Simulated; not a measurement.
`F[SiH](F)S[SiH3]` + `C=CCN` → `C=CCN[SiH3]` + `F[SiH](F)S`  (ligand exchange at the Si–S bond)

Computed with an electronic-structure code on PBE0-D4/def2-TZVP structures; ΔE is electronic, products minus reactants. CCSD(T)/CBS adds triple-zeta CCSD(T) − MP2 to the extrapolated MP2 energy (def2 sets, frozen cores). Functionals use def2-TZVPP. Each species was taken in one conformer, which may not be the lowest.

| level | ΔE (kJ/mol) |
| --- | --- |
| PBE0-D4 | 15.7 |
| MP2/def2-TZVPP | 9.7 |

Q: What does CCSD(T)/CBS give? (Estimate.)

A: the program gave: +11.6 kJ/mol. The listed levels differ from it by 4.1, -1.9 kJ/mol.

Largest T1 diagnostic among the species: 0.012.

In def2-TZVPP, CCSD(T) changes the Hartree–Fock value by +4.5 kJ/mol (the triples alone add +1.4 kJ/mol) and MP2 changes it by +5.9 kJ/mol.

CCSD(T)/CBS has its own doubt, a few kJ/mol and more with outer-core shells, so smaller differences from it don't rank the levels.

Wall-clock times of runs on species here: PBE0-D4/def2-TZVP vibrational analysis (3 runs), 78 s to 4.2 min each. They ran on 2 to 4 threads (processor not recorded). Development build of the program.
